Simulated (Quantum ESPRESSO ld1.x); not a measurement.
All-electron atom: Pu I in [Rn] 5f(up 5.5, down 0.5) 7s2 (fractional occupations, a model configuration). All-electron calculation, scalar-relativistic Kohn-Sham, LDA (Slater exchange, VWN5 correlation), spin-polarised, spherical densities, point nucleus. Program: ld1.x of Quantum ESPRESSO 7.5.

Normalised radial functions P(r) = r R(r), r in bohr:

r	6s down	6p up	5f up
0.0007353	0.0591	0.0014	0.0000
0.0008628	0.0653	0.0018	0.0000
0.001021	0.0724	0.0024	0.0000
0.001198	0.0796	0.0031	0.0000
0.001406	0.0871	0.0040	0.0000
0.001649	0.0950	0.0051	0.0000
0.001936	0.1029	0.0066	0.0000
0.002272	0.1107	0.0085	0.0000
0.002666	0.1181	0.0109	0.0000
0.003128	0.1246	0.0140	0.0000
0.0037	0.1301	0.0181	0.0000
0.004343	0.1333	0.0230	0.0000
0.005096	0.1337	0.0292	0.0000
0.00598	0.1305	0.0368	0.0000
0.007018	0.1227	0.0461	0.0000
0.008236	0.1091	0.0573	0.0001
0.009665	0.0889	0.0705	0.0001
0.01134	0.0615	0.0857	0.0002
0.01342	0.0246	0.1034	0.0004
0.01574	-0.0174	0.1212	0.0007
0.01848	-0.0642	0.1385	0.0012
0.02168	-0.1122	0.1535	0.0021
0.02544	-0.1558	0.1632	0.0036
0.02986	-0.1878	0.1640	0.0060
0.03504	-0.1998	0.1519	0.0101
0.04112	-0.1834	0.1232	0.0167
0.04864	-0.1297	0.0726	0.0276
0.05708	-0.0443	0.0060	0.0435
0.06698	0.0645	-0.0724	0.0669
0.07861	0.1755	-0.1499	0.0999
0.09225	0.2579	-0.2082	0.1443
0.1083	0.2783	-0.2260	0.2005
0.127	0.2130	-0.1862	0.2665
0.1491	0.0630	-0.0849	0.3364
0.1763	-0.1455	0.0684	0.4023
0.2069	-0.3200	0.2159	0.4421
0.2429	-0.3893	0.3081	0.4420
0.285	-0.2998	0.2961	0.3863
0.3344	-0.0598	0.1627	0.2669
0.3925	0.2487	-0.0606	0.0867
0.4606	0.4957	-0.2971	-0.1383
0.5405	0.5578	-0.4505	-0.3800
0.6394	0.3646	-0.4398	-0.6135
0.7503	-0.0163	-0.2473	-0.7829
0.8805	-0.4595	0.0727	-0.8795
1.033	-0.8200	0.4253	-0.8988
1.213	-1.0010	0.7121	-0.8513
1.423	-0.9844	0.8675	-0.7562
1.67	-0.8204	0.8761	-0.6355
1.96	-0.5904	0.7664	-0.5088
2.318	-0.3587	0.5820	-0.3846
2.72	-0.1922	0.3962	-0.2830
3.192	-0.0882	0.2391	-0.2009
3.746	-0.0341	0.1271	-0.1377
4.396	-0.0109	0.0587	-0.0908
5.159	-0.0028	0.0231	-0.0572
6.054	-0.0005	0.0076	-0.0341
7.104	-0.0001	0.0020	-0.0189
8.404	0.0000	0.0004	-0.0093
9.862	0.0000	0.0001	-0.0042
11.57	0.0000	0.0000	-0.0017
13.58	0.0000	0.0000	-0.0006

6s down: eigenvalue -47.689 eV, 5 radial nodes at r = 0.0148, 0.0611, 0.157, 0.345, 0.746 bohr, <r> = 1.42 bohr, 90 % of the charge inside 2.03 bohr. 6p up: eigenvalue -23.249 eV, 4 radial nodes at r = 0.0578, 0.164, 0.377, 0.852 bohr, <r> = 1.77 bohr, 90 % of the charge inside 2.57 bohr. 5f up: eigenvalue -2.968 eV, 1 radial node at r = 0.419 bohr, <r> = 1.41 bohr, 90 % of the charge inside 2.34 bohr.

Timing: the run behind this took 1.3 s on one thread (processor not recorded).
